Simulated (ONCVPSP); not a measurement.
**PBEsol ONCV dataset for thorium (Th), scalar-relativistic all-electron reference.**

* Element: thorium
* Generator: ONCVPSP 4.0.1
* Type: optimised norm-conserving Vanderbilt (ONCV)
* Functional: PBEsol
* Relativity: scalar-relativistic
* Frozen core: [Xe] 4f14 5d10 6s2
* Valence charge: 10
* Reference configuration: 6p6 6d2 7s2
* Partial waves: 7s: rc 2.70 bohr, ncon 4, nbas 9, qcut 2.3 1/bohr, 2 projectors, debl 3.1 Ha; 6p: rc 2.05 bohr, ncon 3, nbas 7, qcut 4.8 1/bohr, 2 projectors, debl 2.5 Ha; 6d: rc 3.05 bohr, ncon 4, nbas 8, qcut 3.3 1/bohr, 3 projectors, debl 0.6 Ha; f scattering state at 0.07 Ha: rc 2.85 bohr, ncon 4, nbas 8, qcut 4.3 1/bohr, 2 projectors, debl 3.4 Ha
* Local potential: polynomial inside 1.60 bohr (lpopt 5, dvloc0 0 Ha)
* Core correction: Teter function, fcfact 5, rcfact 1.45

All-electron outer shells of the reference configuration (PBEsol, scalar-relativistic, ld1.x):

```csv
shell,level (eV),outermost node (bohr),outermost maximum (bohr)
6p,-23.35,0.93,1.67
7s,-4.45,1.82,3.53
6d,-3.10,1.13,2.43
```

Task: Does the generator finish with these settings?

Result: No. ONCVPSP 4.0.1 stopped with "optimize: ERROR ps0norm > uunorm, code will stop": the continuity conditions at rc already need more norm inside rc than the all-electron wave has, so norm conservation cannot be met. It happened in the s channel.

Cost: the ONCVPSP run behind this lasted 0.55 s of wall time on one thread (processor not recorded).
